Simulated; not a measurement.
The numbers below are computed, except where a source is named.
Effect of the nuclear size on the fermium ion Fm10+, [Rn] 5f4. Level of theory: Dirac Kohn-Sham, LDA (Slater exchange, Perdew-Wang correlation), spin-unpolarised, spherical densities, finite nucleus; open shells fill j = l - 1/2 first; Fermi nuclear charge, rms radius 5.89 fm (a radial shooting solver on a logarithmic mesh with Libxc functionals). The rms radius is varied about that value; shifts are against it.

| rms radius (fm) | total energy shift (eV) | density at nucleus (e/bohr^3) | 1s1/2 shift (meV) | 2s1/2 shift (meV) | 5p1/2 shift (meV) | 6s1/2 shift (meV) | 6p1/2 shift (meV) | 6p3/2 shift (meV) | 7s1/2 (empty) shift (meV) |
|---|---|---|---|---|---|---|---|---|---|
| 5.1731 | -181 | 1.325e+07 | -68300 | -12600 | -18.3 | -59.2 | -3.48 | 4.53 | -20.1 |
| 5.6969 | -48.7 | 1.24e+07 | -18300 | -3370 | -4.91 | -15.9 | -0.937 | 1.22 | -5.40 |
| 5.8852 | 0 | 1.212e+07 | 0.000 | 0.000 | 0.000 | 0.000 | 0.000 | 0.000 | 0.000 |
| 6.3148 | 113 | 1.155e+07 | 42500 | 7820 | 11.4 | 36.8 | 2.18 | -2.82 | 12.5 |
| 6.5914 | 187 | 1.121e+07 | 70300 | 12900 | 19.0 | 60.9 | 3.62 | -4.67 | 20.7 |

Slopes of the eigenvalues against <r^2> in GHz/fm^2, as finite differences over the two radii next to the reference (eigenvalue slopes, not the field-shift constants of lines): 1s1/2 1980000, 2s1/2 365000, 5p1/2 533, 6s1/2 1720, 6p1/2 102, 6p3/2 -131, 7s1/2 (empty) 583.

Time and hardware: 5 timed runs behind this needed 0.24 s of wall time each, on one thread (processor not recorded).
